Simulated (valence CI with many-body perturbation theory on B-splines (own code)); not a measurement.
# At⁵²⁺: electric-dipole lines

Calculated by configuration interaction combined with many-body perturbation theory (CI+MBPT): five valence electrons over a frozen Dirac-Fock core [Ar] 3d10, radial functions for each j: 11 s, 11 p, 10 d, 8 f, 5 g, 2 h, with the one-electron correlation potential Σ1, the two-electron term Σ2, the three-electron term Σ3, Breit, model QED; selected CI, second order for the rest, scaled by the run's own slope (own B-spline code, finite nucleus).

No measured spectrum was set against this ion. As an estimate, large intervals hold to a few tenths of a per cent, small ones and those within an open d or f shell to about a per cent. Among the levels kept, up to 2100 cm⁻¹ of a level comes from second order outside the variational space, and about a tenth of that is noise between levels of different J, which matters for small intervals.

Lines 201 to 250 of 576 in falling wavelength, among levels below 60.717 Ry, chosen from the strongest by gf and those to the six lowest levels. Wavelengths and rates use the calculated energies. Electric multipoles are in the length gauge with retardation, E1 and E2 with the static RPA response of the core. Weak lines are less certain than strong ones. Lines between different terms over intervals too small for the method are left out, as are lines whose strength nearly cancels. The highest levels of a list are the least certain.

Levels are named by their leading jj configuration (3d3/2^4 stands for four electrons in 3d with j = 3/2), which in mixed levels can hold well under half, so a name can repeat and another be missing. Letters in brackets count levels of one name in rising energy.

| λ vac (Å) | Upper | Lower | A (s⁻¹) | S (a.u.) |
| --- | --- | --- | --- | --- |
| 50.58 | (4s^2 4p1/2 4d3/2 4d5/2) J=5/2 [a] | (4s^2 4p1/2 4p3/2 4d3/2) J=5/2 [a] | 2.31e+11 | 8.85e-02 |
| 50.47 | (4s 4p1/2^2 4d3/2 4d5/2) J=5/2 [a] | (4s 4p1/2^2 4p3/2 4d3/2) J=5/2 [a] | 9.39e+10 | 3.58e-02 |
| 50.46 | (4s^2 4p1/2 4d5/2^2) J=1/2 | (4s^2 4p1/2 4p3/2 4d5/2) J=3/2 [b] | 6.68e+11 | 8.46e-02 |
| 50.44 | (4s^2 4p1/2 4d3/2 4d5/2) J=3/2 [b] | (4s^2 4p1/2 4p3/2 4d3/2) J=3/2 [b] | 1.54e+11 | 3.91e-02 |
| 50.35 | (4s 4p1/2^2 4p3/2 4d5/2) J=3/2 [b] | (4s 4p1/2^2 4p3/2^2) J=3/2 | 6.66e+10 | 1.68e-02 |
| 50.28 | (4s 4p1/2 4p3/2^2 4d5/2) J=3/2 [a] | (4s 4p1/2 4p3/2^3) J=3/2 [a] | 2.21e+11 | 5.55e-02 |
| 50.21 | (4s 4p1/2^2 4d5/2^2) J=9/2 [b] | (4s 4p1/2^2 4p3/2 4d5/2) J=7/2 [a] | 4.82e+11 | 3.01e-01 |
| 50.17 | (4s^2 4p1/2 4p3/2 4d5/2) J=3/2 [b] | (4s^2 4p1/2 4p3/2^2) J=1/2 | 4.84e+11 | 1.21e-01 |
| 50.14 | (4s 4p1/2^2 4d5/2^2) J=5/2 | (4s 4p1/2^2 4p3/2 4d5/2) J=5/2 [a] | 3.23e+11 | 1.21e-01 |
| 50.13 | (4s 4p1/2 4p3/2^2 4d5/2) J=3/2 [d] | (4s 4p1/2 4p3/2^3) J=3/2 [b] | 4.82e+11 | 1.20e-01 |
| 50.11 | (4s 4p1/2 4p3/2^2 4d5/2) J=1/2 [c] | (4s 4p1/2 4p3/2^3) J=3/2 [b] | 3.37e+11 | 4.18e-02 |
| 50.09 | (4s^2 4p1/2 4d3/2 4d5/2) J=3/2 [a] | (4s^2 4p1/2 4p3/2 4d3/2) J=1/2 [a] | 1.44e+11 | 3.56e-02 |
| 50.06 | (4s^2 4p1/2 4d3/2 4d5/2) J=3/2 [a] | (4s^2 4p1/2 4p3/2 4d3/2) J=3/2 [a] | 3.24e+11 | 8.02e-02 |
| 50.04 | (4s 4p1/2^2 4d3/2 4d5/2) J=3/2 [a] | (4s 4p1/2^2 4p3/2 4d3/2) J=1/2 [a] | 2.89e+11 | 7.16e-02 |
| 49.99 | (4s 4p1/2^2 4d3/2 4d5/2) J=3/2 [a] | (4s 4p1/2^2 4p3/2 4d3/2) J=3/2 [a] | 1.46e+11 | 3.60e-02 |
| 49.95 | (4s 4p1/2^2 4p3/2 4d5/2) J=3/2 [b] | (4s 4p1/2^2 4p3/2^2) J=1/2 | 4.07e+11 | 1.00e-01 |
| 49.90 | (4s 4p1/2 4p3/2^2 4d5/2) J=5/2 [c] | (4s 4p1/2 4p3/2^3) J=5/2 | 2.48e+11 | 9.12e-02 |
| 49.89 | (4s^2 4p1/2 4d3/2 4d5/2) J=3/2 [a] | (4s^2 4p1/2 4p3/2 4d3/2) J=5/2 [a] | 7.11e+10 | 1.74e-02 |
| 49.87 | (4s 4p1/2 4p3/2^2 4d5/2) J=3/2 [d] | (4s 4p1/2 4p3/2^3) J=1/2 | 1.08e+11 | 2.64e-02 |
| 49.85 | (4s 4p1/2 4p3/2^2 4d5/2) J=1/2 [c] | (4s 4p1/2 4p3/2^3) J=1/2 | 4.71e+11 | 5.76e-02 |
| 49.81 | (4s^2 4p1/2 4p3/2 4d5/2) J=1/2 | (4s^2 4p1/2 4p3/2^2) J=1/2 | 6.69e+11 | 8.16e-02 |
| 49.79 | (4s^2 4p1/2 4d3/2 4d5/2) J=1/2 | (4s^2 4p1/2 4p3/2 4d3/2) J=1/2 [a] | 4.65e+11 | 5.67e-02 |
| 49.77 | (4s^2 4p1/2 4d3/2 4d5/2) J=1/2 | (4s^2 4p1/2 4p3/2 4d3/2) J=3/2 [a] | 1.34e+11 | 1.63e-02 |
| 49.77 | (4s 4p1/2^2 4p3/2 4d5/2) J=5/2 [b] | (4s 4p1/2^2 4p3/2^2) J=3/2 | 8.35e+11 | 3.05e-01 |
| 49.70 | (4s^2 4p1/2 4p3/2 4f5/2) J=5/2 [b] | (4s^2 4p1/2 4p3/2 4d3/2) J=3/2 [b] | 3.46e+11 | 1.26e-01 |
| 49.66 | (4s 4p1/2^2 4p3/2 4d5/2) J=7/2 [a] | (4s 4p1/2^2 4p3/2^2) J=5/2 | 4.94e+11 | 2.39e-01 |
| 49.65 | (4s 4p1/2 4p3/2^2 4d5/2) J=5/2 [b] | (4s 4p1/2 4p3/2^3) J=3/2 [a] | 1.98e+11 | 7.18e-02 |
| 49.59 | (4s 4p1/2^2 4p3/2 4d5/2) J=3/2 [a] | (4s 4p1/2^2 4p3/2^2) J=5/2 | 7.87e+10 | 1.90e-02 |
| 49.55 | (4s 4p1/2 4p3/2^2 4d5/2) J=5/2 [d] | (4s 4p1/2 4p3/2^3) J=5/2 | 7.29e+10 | 2.63e-02 |
| 49.46 | (4s^2 4p1/2 4p3/2 4f7/2) J=7/2 [a] | (4s^2 4p1/2 4p3/2 4d3/2) J=5/2 [b] | 1.22e+11 | 5.84e-02 |
| 49.37 | (4s^2 4p1/2 4p3/2 4f5/2) J=3/2 [b] | (4s^2 4p1/2 4p3/2 4d3/2) J=1/2 [b] | 1.96e+11 | 4.65e-02 |
| 49.31 | (4s^2 4p1/2 4p3/2 4d5/2) J=5/2 [b] | (4s^2 4p1/2 4p3/2^2) J=5/2 | 1.76e+11 | 6.23e-02 |
| 49.24 | (4s 4p1/2^2 4p3/2 4f7/2) J=5/2 [b] | (4s 4p1/2^2 4p3/2 4d5/2) J=7/2 [a] | 5.71e+10 | 2.02e-02 |
| 49.12 | (4s^2 4p1/2 4p3/2 4d5/2) J=7/2 [b] | (4s^2 4p1/2 4p3/2^2) J=5/2 | 9.05e+11 | 4.24e-01 |
| 49.05 | (4s^2 4p1/2 4p3/2 4f5/2) J=1/2 | (4s^2 4p1/2 4p3/2 4d3/2) J=1/2 [b] | 1.89e+11 | 2.20e-02 |
| 48.95 | (4s 4p1/2^2 4p3/2 4f5/2) J=3/2 [a] | (4s 4p1/2^2 4p3/2 4d3/2) J=3/2 [b] | 8.70e+10 | 2.02e-02 |
| 48.81 | (4s 4p1/2 4p3/2^2 4d5/2) J=5/2 [f] | (4s 4p1/2 4p3/2^3) J=3/2 [b] | 1.14e+12 | 3.91e-01 |
| 48.58 | (4s^2 4p3/2^2 4d5/2) J=3/2 | (4s^2 4p3/2^3) J=3/2 | 1.10e+12 | 2.50e-01 |
| 48.54 | (4s 4p1/2 4p3/2^2 4d5/2) J=3/2 [b] | (4s 4p1/2 4p3/2^3) J=3/2 [a] | 7.01e+11 | 1.58e-01 |
| 48.52 | (4s^2 4p1/2 4p3/2 4d5/2) J=3/2 [b] | (4s^2 4p1/2 4p3/2^2) J=5/2 | 1.04e+11 | 2.36e-02 |
| 48.40 | (4s^2 4p1/2 4d5/2^2) J=5/2 | (4s^2 4p1/2 4p3/2 4d5/2) J=5/2 [a] | 3.54e+11 | 1.19e-01 |
| 48.39 | (4s 4p1/2 4p3/2^2 4d5/2) J=3/2 [e] | (4s 4p1/2 4p3/2^3) J=3/2 [b] | 4.66e+11 | 1.04e-01 |
| 48.37 | (4s 4p1/2 4p3/2^2 4d5/2) J=7/2 [e] | (4s 4p1/2 4p3/2^3) J=5/2 | 1.06e+12 | 4.71e-01 |
| 48.33 | (4s 4p1/2 4p3/2^2 4d5/2) J=5/2 [e] | (4s 4p1/2 4p3/2^3) J=5/2 | 7.97e+11 | 2.66e-01 |
| 48.32 | (4s^2 4p1/2 4d5/2^2) J=3/2 | (4s^2 4p1/2 4p3/2 4d5/2) J=5/2 [a] | 8.77e+10 | 1.95e-02 |
| 48.30 | (4s^2 4p1/2 4d5/2^2) J=7/2 | (4s^2 4p1/2 4p3/2 4d5/2) J=5/2 [a] | 3.83e+10 | 1.70e-02 |
| 48.23 | (4s 4p1/2^2 4d3/2 4d5/2) J=5/2 [b] | (4s 4p1/2^2 4p3/2 4d3/2) J=5/2 [a] | 8.82e+10 | 2.93e-02 |
| 48.14 | (4s 4p1/2 4p3/2^2 4d5/2) J=3/2 [e] | (4s 4p1/2 4p3/2^3) J=1/2 | 1.19e+12 | 2.63e-01 |
| 48.05 | (4s 4p1/2^2 4d3/2 4d5/2) J=3/2 [b] | (4s 4p1/2^2 4p3/2 4d3/2) J=5/2 [a] | 6.86e+10 | 1.50e-02 |
| 48.05 | (4s^2 4p1/2 4p3/2 4d5/2) J=5/2 [b] | (4s^2 4p1/2 4p3/2^2) J=3/2 | 1.10e+12 | 3.62e-01 |

The run behind this took 4.1 min on one thread of Intel Xeon 6975P-C (Granite Rapids). The host was shared with other jobs.
